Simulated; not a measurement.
Molecule: C$_{6}$H$_{13}$N (charge 0, singlet). SMILES: NC1CCCCC1
Geometry from a B3LYP-D3(BJ)/def2-TZVP optimisation:
```xyz
20

C     -1.8937     0.1557     0.0009
C     -1.2277    -1.2159     0.1234
C      0.1906    -1.0968     0.6822
C      1.0496    -0.1478    -0.1516
C      0.3808     1.2213    -0.2608
C     -1.0364     1.1162    -0.8253
N      2.3675    -0.0029     0.4704
H     -2.0382     0.5751     1.0027
H     -2.8870     0.0563    -0.4439
H     -1.8258    -1.8732     0.7590
H     -1.1913    -1.6875    -0.8651
H      0.6653    -2.0821     0.7260
H      0.1600    -0.7146     1.7075
H      1.1142    -0.5674    -1.1701
H      0.3554     1.6673     0.7386
H      0.9905     1.8811    -0.8861
H     -0.9907     0.7581    -1.8598
H     -1.4994     2.1052    -0.8593
H      2.9592     0.6063    -0.0837
H      2.8356    -0.9005     0.5292
```

Quantity: atomisation energy (electronic, to ground-state atoms), in kcal/mol. Valence correlation only, unless marked. Open shells are spin-unrestricted. No spin-orbit coupling. No relativistic terms. The coupled-cluster limit lacks core correlation, which all-electron functionals hold. Basis-set limits of correlation are two-point, X^-3; Hartree-Fock from the larger set. [CCSD(T)-MP2]/basis is that difference in the basis named.

```
level                     program  atomisation energy (kcal/mol)
-----------------  --------------  -----------------------------
HF/aug-cc-pVQZ            unnamed                         1437.3
PBE/def2-TZVPD            unnamed                         1962.4
PBE-D4/def2-TZVPD  unnamed + dftd4                         1973.3
PBE0/def2-SVP             unnamed                         1960.2
```

Task: What does RI-MP2/CBS(aug-cc-pVTZ,aug-cc-pVQZ)+[CCSD(T)-MP2]/aug-cc-pVTZ give?

Result: 1932.6 kcal/mol, so PBE0/def2-SVP differs from it by 27.6 kcal/mol.
